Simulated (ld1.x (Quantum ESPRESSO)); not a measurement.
How hard is this Am TM potential?

| Item | Value |
| --- | --- |
| Element | Am (Z = 95) |
| Generator | ld1.x (Quantum ESPRESSO) 7.5 |
| Type | norm-conserving Troullier–Martins (Kleinman–Bylander form) |
| Functional | PW91 |
| Relativity | scalar-relativistic |
| Frozen core | [Xe] 4f14 5d10 |
| Valence charge | 17 |
| Reference configuration | 5f6 6s2 6p6 6d1 7s2 7p0 |
| Partial waves | 6s (bound): rc 1.30 bohr; 6d (bound): rc 2.80 bohr; 5f (bound): rc 1.45 bohr; 6p (bound): rc 1.65 bohr |
| Local potential | the p channel |
| Core correction | Bessel-smoothed model core inside 1.20 bohr |

Occupied shells without a wave of their own: 7s. They enter only through the test configuration that unscreens the potential, and ld1.x also counts them in the model core charge.

The pseudo-atom Hamiltonian at the reference potential is diagonalised in spherical Bessel functions j_l(qr) that vanish at 20 bohr, with q² up to the cutoff. All-electron valence levels (Ry): 6s -3.9752, 7s -0.3304, 6d -0.1577, 5f -0.4430, 6p -1.8650, 7p -0.0852.

How do the lowest levels (Ry) of each channel move with the cutoff, and are there ghosts?

```
cutoff (Ry)     s #1     s #2     d #1    d #2     f #1    f #2     p #1     p #2  Σ f·Δε (mRy)
          8  -3.2803  -0.2581  -0.1484  0.0518   0.0991  0.2017  -1.7338  -0.0777        5594.7
         15  -3.7377  -0.3032  -0.1576  0.0509   0.0991  0.2013  -1.7784  -0.0801        4312.8
         30  -3.9198  -0.3301  -0.1577  0.0509   0.0990  0.2007  -1.8601  -0.0854        3403.9
         45  -3.9516  -0.3330  -0.1577  0.0509   0.0988  0.1978  -1.8620  -0.0855        3321.3
         60  -3.9714  -0.3353  -0.1577  0.0509   0.0108  0.1008  -1.8645  -0.0857        2734.4
         90  -3.9734  -0.3355  -0.1577  0.0509  -0.3995  0.0995  -1.8649  -0.0857         265.9
        140  -3.9751  -0.3357  -0.1577  0.0509  -0.4429  0.0995  -1.8650  -0.0857           1.2
        200  -3.9753  -0.3357  -0.1577  0.0509  -0.4430  0.0995  -1.8650  -0.0857           0.3
        400  -3.9753  -0.3357  -0.1577  0.0509  -0.4430  0.0995  -1.8650  -0.0857           0.0
```

Result: no extra level below or beside the all-electron valence levels (s, d, f, p tested); 10 mRy is reached at 120 Ry and 1 mRy at 160 Ry.

ld1.x takes every shell without a wave as core, so the model core holds the 7s electrons as well and exchange and correlation see them twice. This cancels in the reference configuration, but the file is broken for other ones, and its errors say nothing about a proper core correction. Its largest configuration-test error is -1459 meV.

Timing: the run behind this took 2.5 s of wall time on one thread (processor not recorded).
